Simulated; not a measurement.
Results of a calculation; reference values are marked as such.
Db I, configuration [Rn] 5f14 6d3 7s2. Level of theory: scalar-relativistic Kohn-Sham, BP86, spin-polarised, spherical densities, point nucleus; open shells are filled with parallel spins first (spin-orbit coupling, left out, can overturn this in heavy ions) (a radial shooting solver on a logarithmic mesh with Libxc functionals). Some entries of the table are withheld. Estimate them.

| orbital | occ. | eigenvalue (Ry) | r(max) (bohr) | <1/r> (bohr^-1) |
|---|---|---|---|---|
| 1s down | 1 | -11935.58 | 0.006166 | 162.0 |
| 1s up | 1 | -11935.58 | 0.006166 | 162.0 |
| 2s up | 1 | -2355.605 | 0.03863 | 38.15 |
| 2s down | 1 | -2355.602 | 0.03863 | 38.15 |
| 2p up | 3 | -1837.557 | 0.03476 | 28.72 |
| 2p down | 3 | -1837.554 | 0.03476 | 28.72 |
| 3s up | 1 | -618.9340 | 0.1108 | 13.77 |
| 3s down | 1 | -618.9333 | 0.1108 | 13.77 |
| 3p up | 3 | -479.4596 | 0.1176 | 11.20 |
| 3p down | 3 | -479.4589 | 0.1176 | 11.20 |
| 3d up | 5 | -384.5921 | 0.09690 | 10.19 |
| 3d down | 5 | -384.5902 | 0.09690 | 10.19 |
| 4s up | 1 | -169.7253 | 0.2457 | 6.024 |
| 4s down | 1 | -169.7228 | 0.2457 | 6.024 |
| 4p up | 3 | -124.5513 | 0.2703 | 5.039 |
| 4p down | 3 | -124.5491 | 0.2703 | 5.039 |
| 4d up | 5 | -88.39490 | 0.2728 | 4.531 |
| 4d down | 5 | -88.39223 | 0.2728 | 4.531 |
| 4f up | 7 | -53.04418 | 0.2316 | 4.186 |
| 4f down | 7 | -53.04176 | 0.2316 | 4.186 |
| 5s up | 1 | -40.69105 | 0.4950 | 2.816 |
| 5s down | 1 | -40.68510 | 0.4950 | 2.816 |
| 5p up | 3 | -26.00567 | 0.5604 | 2.346 |
| 5p down | 3 | -26.00082 | 0.5604 | 2.345 |
| 5d up | 5 | -13.30412 | 0.6209 | 1.982 |
| 5d down | 5 | -13.29948 | 0.6209 | 1.983 |
| 6s up | 1 | -6.20870 | 1.019 | 1.210 |
| 6s down | 1 | -6.17400 | 1.018 | 1.215 |
| 6p up | 3 | -2.73623 | 1.252 | 0.9141 |
| 6p down | 3 | -2.66197 | 1.246 | 0.9220 |
| 5f up | 7 | -1.71928 | 0.7220 | 1.461 |
| 5f down | 7 | -1.70039 | 0.7216 | 1.468 |
| 7s up | 1 | (1) | 2.611 | 0.4092 |
| 7s down | 1 | (2) | 2.657 | 0.3942 |
| 6d up | 3 | -0.26032 | 1.843 | 0.5177 |
| 6d down | 0 | -0.15545 | 1.830 | 0.5014 |
| 7p up | 0 | -0.10643 | 3.973 | 0.2529 |

Answer. 
(1) 7s up eigenvalue (Ry): -0.51688
(2) 7s down eigenvalue (Ry): -0.41988

Cost: the calculation behind this took 0.43 s of wall time on one thread (processor not recorded).
